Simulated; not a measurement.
The numbers below are computed, except where a source is named.
Removal energies from the einsteinium ion Es10+, [Hg] 5f(5/2: 6, 7/2: 0) 6p(1/2: 2, 3/2: 1), by Delta-SCF beside the eigenvalue of the level emptied. Code: a radial shooting solver on a logarithmic mesh with Libxc functionals. Model: Dirac Kohn-Sham, relativistic LDA (MacDonald-Vosko exchange, VWN5 correlation), spin-unpolarised, spherical densities, finite nucleus; Fermi nuclear charge, rms radius of each element as measured or else 0.836 A^(1/3) + 0.57 fm. Sub-shells are occupied by j as written (lower j first in brackets).

removed from                                       final configuration  Delta-SCF (eV)  -eigenvalue (eV)
6p3/2                       [Hg] 5f(5/2: 6, 7/2: 0) 6p(1/2: 2, 3/2: 0)          163.86            155.86
5f5/2                       [Hg] 5f(5/2: 5, 7/2: 0) 6p(1/2: 2, 3/2: 1)          170.55            159.34
6p1/2                       [Hg] 5f(5/2: 6, 7/2: 0) 6p(1/2: 1, 3/2: 1)          186.09            177.21
6s1/2         [Xe] 4f14 5d10 5f(5/2: 6, 7/2: 0) 6s1 6p(1/2: 2, 3/2: 1)          212.84            203.47

Cost: 5 timed runs behind this took 0.25 s of wall time each, on one thread (processor not recorded).
